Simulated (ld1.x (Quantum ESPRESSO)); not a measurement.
# Ra, TM semilocal: configuration errors across variants

* Element: Ra
* Generator: ld1.x (Quantum ESPRESSO) 7.5
* Type: norm-conserving Troullier–Martins (semilocal form)
* Functional: PBE
* Relativity: scalar-relativistic
* Frozen core: [Rn]
* Valence charge: 2
* Reference configuration: 6d0 7s2 7p0
* Partial waves: 7p (bound, empty): rc 4.20 bohr; 6d (bound, empty): rc 3.35 bohr; 7s (bound): rc 4.20 bohr
* Local potential: the s channel
* Core correction: none

All-electron excitation energies from the reference (eV): (1) 6d0 7s1 7p0 5.445; (2) 6d0 7s1.5 7p0 2.169; (3) 6d0 7s1 7p1 2.341; (4) 6d0 7s0 7p2 4.810; (5) 6d1 7s0 7p0 7.080; (6) 6d0.5 7s1.5 7p0 0.987; (7) 6d1 7s1 7p0 1.981.

A semilocal file is local in each channel, so a ghost entry of none says nothing of the separable form that plane-wave codes build from it.

Errors AE − PS in meV (a dash: test not solved or not reliable):

```csv
change,(1),(2),(3),(4),(5),(6),(7),bound ghosts
base,+11,-0.3,+30,+186,+187,+31,+90,none
wave 6d (bound): rc 3.35 bohr becomes 6d (bound): rc 2.08 bohr,+11,-0.3,+30,+186,+178,+29,+84,none
wave 6d (bound): rc 3.35 bohr becomes 6d (bound): rc 2.58 bohr,+11,-0.3,+30,+186,+187,+31,+89,none
wave 6d (bound): rc 3.35 bohr becomes 6d (bound): rc 2.84 bohr,+11,-0.3,+30,+186,+187,+31,+90,none
wave 6d (bound): rc 3.35 bohr becomes 6d (bound): rc 3.16 bohr,+11,-0.3,+30,+186,+187,+31,+89,none
wave 6d (bound): rc 3.35 bohr becomes 6d (bound): rc 3.38 bohr,+11,-0.3,+30,+186,+187,+31,+90,none
wave 6d (bound): rc 3.35 bohr becomes 6d (bound): rc 3.70 bohr,+11,-0.3,+30,+186,+188,+31,+90,none
wave 6d (bound): rc 3.35 bohr becomes 6d (bound): rc 4.42 bohr,+11,-0.3,+30,+186,+183,+30,+88,none
wave 6d (bound): rc 3.35 bohr becomes 6d (bound): rc 4.80 bohr,+11,-0.3,+30,+186,+171,+28,+83,none
wave 6d (bound): rc 3.35 bohr becomes 6d (bound): rc 5.06 bohr,+11,-0.3,+30,+186,+157,+26,+78,none
```

**Question.** Give the same row for: wave 6d (bound): rc 3.35 bohr becomes 6d (bound): rc 4.14 bohr.

**Answer.** +11, -0.3, +30, +186, +188, +31, +90; bound ghosts: none.

Run times: 11 timed runs behind this took 1.7 s of wall time each, on one thread (processor not recorded).
